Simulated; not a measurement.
Sg14+, configuration [Rn] 5f5 7s1 (not the ground configuration). Calculated with a radial shooting solver on a logarithmic mesh with Libxc functionals: Dirac Kohn-Sham, revPBE, spin-unpolarised, spherical densities, finite nucleus; open shells fill j = l - 1/2 first; Fermi nuclear charge, rms radius 5.97 fm (estimated from 0.836 A^(1/3) + 0.57 fm).

Unscreened Slater integrals over Kohn-Sham orbitals (eV). Large and small components are both included. Empty in this configuration: 5f7/2.

F0(7s1/2,7s1/2): 14.394
F0(7s1/2,6p3/2): 16.469
G1(7s1/2,6p3/2): 2.4081
F0(7s1/2,6p1/2): 16.941
G1(7s1/2,6p1/2): 1.5920
F0(7s1/2,5f5/2): 17.941
G3(7s1/2,5f5/2): 1.2296
F0(7s1/2,5f7/2): 17.900
G3(7s1/2,5f7/2): 1.2501
F0(6p3/2,6p3/2): 21.289
F2(6p3/2,6p3/2): 11.726
F0(6p3/2,6p1/2): 22.506
G2(6p3/2,6p1/2): 11.038
F0(6p3/2,5f5/2): 24.721
F2(6p3/2,5f5/2): 10.176
G2(6p3/2,5f5/2): 4.1177
G4(6p3/2,5f5/2): 3.5273
F0(6p3/2,5f7/2): 24.633
F2(6p3/2,5f7/2): 10.279
G2(6p3/2,5f7/2): 4.3043
G4(6p3/2,5f7/2): 3.6573
F0(6p1/2,6p1/2): 24.132
F0(6p1/2,5f5/2): 27.180
G2(6p1/2,5f5/2): 6.8098
F0(6p1/2,5f7/2): 27.062
G4(6p1/2,5f7/2): 5.5850
F0(5f5/2,5f5/2): 33.580
F2(5f5/2,5f5/2): 17.375
F4(5f5/2,5f5/2): 11.720
F0(5f5/2,5f7/2): 33.314
F2(5f5/2,5f7/2): 17.243
F4(5f5/2,5f7/2): 11.631
G2(5f5/2,5f7/2): 17.195
G4(5f5/2,5f7/2): 11.603
G6(5f5/2,5f7/2): 8.6823
F0(5f7/2,5f7/2): 33.056
F2(5f7/2,5f7/2): 17.125
F4(5f7/2,5f7/2): 11.554
F6(5f7/2,5f7/2): 8.6456

Timing: the run behind this needed 0.21 s of wall time on one thread (processor not recorded).
